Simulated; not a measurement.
A set of 12 reactions (ligand exchange), with CCSD(T)/CBS values in kJ/mol:

| reaction | ΔE |
| --- | --- |
| `[AlH2][SiH2][SiH2][SiH3]` + H–F → `F[SiH2][SiH3]` + `[AlH2][SiH3]` | -87.2 |
| `OC(F)([SiH3])[SeH]` + `ClC[TeH]` → `[SiH3][Te]CCl` + `OC(F)[SeH]` | -89.8 |
| `C[C](=N)[GeH2][OH]` + H₂S → `[OH][GeH2][SH]` + `CC=N` | -63.7 |
| `O[SiH](S)[SiH2][SiH3]` + `CC1N[SiH2]1` → `CC1[SiH2]N1[SiH3]` + `O[SiH]([SiH3])S` | -58.7 |
| `N=[C](O)[AlH2]` + `OC=S` → `[AlH2][O]C=S` + `N=CO` | -142.9 |
| `[F][Al]([F])[SH]` + `N=C=O` → `O=C=[N][Al]([F])[F]` + H₂S | -26.2 |
| `[CH3][AlH][NH][SiH2]C` + H₂Te → `[CH3][AlH][TeH]` + `C[SiH2]N` | -18.9 |
| `NB(O[SiH3])O[SiH3]` + `O[SiH](Cl)Cl` → `[SiH3]O[SiH](Cl)Cl` + `NB(O)O[SiH3]` | -15.5 |
| `[AlH2][SiH2][SiH3]` + `[OH][InH][Br]` → `[SiH3][O][InH][Br]` + `[AlH2][SiH3]` | -96.3 |
| `[SiH3][CH2][GaH2]` + CH₃OH → `C[O][GaH2]` + `C[SiH3]` | -65.1 |
| `N[SiH](Cl)O[SiH3]` + `O[SiH](O)S` → `O[SiH](O)S[SiH3]` + `N[SiH](O)Cl` | 38.1 |
| `O[SiH](O)/C=C\[SiH2]F` + `OCF` → `FCO[SiH2]F` + `C=C[SiH](O)O` | -99.1 |

Program: an electronic-structure code. Geometries: PBE0-D4/def2-TZVP. ΔE: electronic, gas phase. CCSD(T)/CBS adds triple-zeta CCSD(T) − MP2 to the extrapolated MP2 energy (def2 sets, frozen cores). This one scheme is used for every species. Functionals use def2-TZVPP. B3LYP here is the variant with VWN-RPA as its local correlation; programs differ in this. def2 core potentials past Kr. For Br, Ga, Ge, In, Se, Te outer-core shells are correlated without core-valence functions, which leaves a few kJ/mol of doubt a bond. Scalar relativity is left out up to krypton. Each species was taken in one conformer, which may not be the lowest. Close contacts that the SMILES don't draw, and that count in the energies: H···Al 2.01 Å in `[AlH2][SiH2][SiH2][SiH3]`.

Question: Give the mean, mean absolute and largest difference (level minus CCSD(T)/CBS, kJ/mol) for: PBE-D4, r2SCAN-D4, B3LYP-D4, ωB97X-V, r2SCAN, HF/def2-TZVPP, MP2/def2-TZVPP, SCS-MP2/def2-TZVPP, CCSD/def2-TZVPP, CCSD(T)/def2-TZVPP, HF/def2-QZVPP, MP2/def2-QZVPP, SCS-MP2/def2-QZVPP, HF/CBS(def2). (An estimate is asked.)

Answer: the program gave:
| level | mean | mean absolute | largest |
| --- | --- | --- | --- |
| PBE-D4 | 8.2 | 12.4 | 29.0 |
| r2SCAN-D4 | 1.2 | 4.5 | 9.2 |
| B3LYP-D4 | -0.6 | 3.7 | -9.0 |
| ωB97X-V | -0.5 | 2.9 | -9.5 |
| r2SCAN | 0.5 | 4.2 | -9.5 |
| HF/def2-TZVPP | -17.2 | 20.7 | -65.8 |
| MP2/def2-TZVPP | -3.3 | 3.4 | -8.9 |
| SCS-MP2/def2-TZVPP | -5.4 | 7.3 | -18.6 |
| CCSD/def2-TZVPP | -2.5 | 4.9 | -12.1 |
| CCSD(T)/def2-TZVPP | -0.1 | 2.2 | 6.7 |
| HF/def2-QZVPP | -17.9 | 22.0 | -68.7 |
| MP2/def2-QZVPP | -3.4 | 3.4 | -9.3 |
| SCS-MP2/def2-QZVPP | -5.6 | 6.8 | -18.5 |
| HF/CBS(def2) | -18.0 | 22.2 | -69.0 |

The largest T1 diagnostic in the set is 0.018, for `N=C=O` (customary mark 0.02).

CCSD(T)/CBS is a level of theory with its own doubt, and the functionals carry their triple-zeta basis error, so these figures describe this set and don't rank the functionals.

Wall-clock times of runs on species here (2 to 15 atoms): PBE-D4/def2-TZVPP single point (46 runs), 0.2 to 9 s each on 2 to 4 threads, plus one NVIDIA H100 GPU for 3 of the runs; B3LYP-D4/def2-TZVPP single point (46 runs), 0.25 to 14 s each on 2 to 4 threads, plus one NVIDIA H100 GPU for 3 of the runs; wB97X-V/def2-TZVPP single point (46 runs), 0.4 to 28 s each on 2 to 4 threads, plus one NVIDIA H100 GPU for 3 of the runs; MP2/def2-QZVPP single point (35 runs), 4.3 to 69 s each on 2 to 4 threads, plus one NVIDIA H100 GPU for 3 of the runs; PBE0-D4/def2-TZVP relaxation (46 runs), 0.6 s to 2 min each on 2 to 4 threads, plus one NVIDIA H100 GPU for 3 of the runs; PBE0-D4/def2-TZVP vibrational analysis (41 runs), 1.2 s to 5.5 min each on 2 to 4 threads, plus one NVIDIA H100 GPU for one of the runs. They ran on various AMD EPYC, Arm Neoverse and Intel Xeon processors (where recorded). Some hosts and some GPUs were shared with other jobs. The program was a development build.
